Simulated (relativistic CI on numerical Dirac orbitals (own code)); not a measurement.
Radial Dirac CI calculation of Lv IV.

Command:

```sh
python run_levels.py task.json out
```

Input:

```
atom Lv  Z=116  charge=3  electrons=113
nucleus A=293  rms_radius_fm=6.1226
hamiltonian dirac-coulomb  breit=on  qed=on  c_scale=1
orbitals kli  potential=per-configuration
slater_scale 1
correlation none
mixing on
grid step=0.0125 r_max=80.9
scf mixing=0.4 start=green max_iterations=150 tolerance=2e-08 node_fill=0.01
configurations
  [Rn] 5f14 6d10 7s2 7p
end
```

Output:

```
SCF 1: [Rn] 5f14 6d10 7s2 7p
 iter      energy (Ha)   residual   last orbital (Ha)
    1    -52113.243315   3.85e+00     -1.90284
    2    -52192.913396   1.78e+00     -1.28581
    3    -52203.183746   5.79e-01     -1.11952
    4    -52204.410433   1.44e-01     -1.12477
    5    -52204.466148   3.72e-02     -1.10920
    6    -52204.472087   1.22e-02     -1.10127
    7    -52204.474673   8.53e-03     -1.10468
    8    -52204.474099   7.65e-04     -1.10341
    9    -52204.474055   4.82e-05     -1.10320
   10    -52204.474049   7.02e-06     -1.10319
   11    -52204.474050   6.40e-07     -1.10319
   12    -52204.474050   5.64e-08     -1.10319
   13    -52204.474050   8.15e-10     -1.10319
orbital energies (Ha): 6s -8.0537  6p1/2 -6.4308  6p3/2 -4.1388  6d3/2 -2.2059  6d5/2 -1.9979  7s -1.8607  7p1/2 -1.4366  7p3/2 -1.1032
configuration averages (Ha): Dirac-Coulomb, Breit, QED
  7p                          -52204.474050   92.113655   64.575332
levels: no., configuration, term, J, E (cm-1), weight
   1 7p                     2P*  1/2              0.0  1.00
   2 7p                     2P*  3/2          78106.2  1.00
lowest total energy -52048.022315 Ha
end: converged
```

Against the reference input this run has: node fill of the KLI weights 0.01. The reference run ends at -52048.050403 Ha with Breit and QED terms.

With so few configurations and no correlation, terms lie too far apart (by 10 to 50 % or more near neutrality), their order can be wrong, and levels of other configurations are missing.
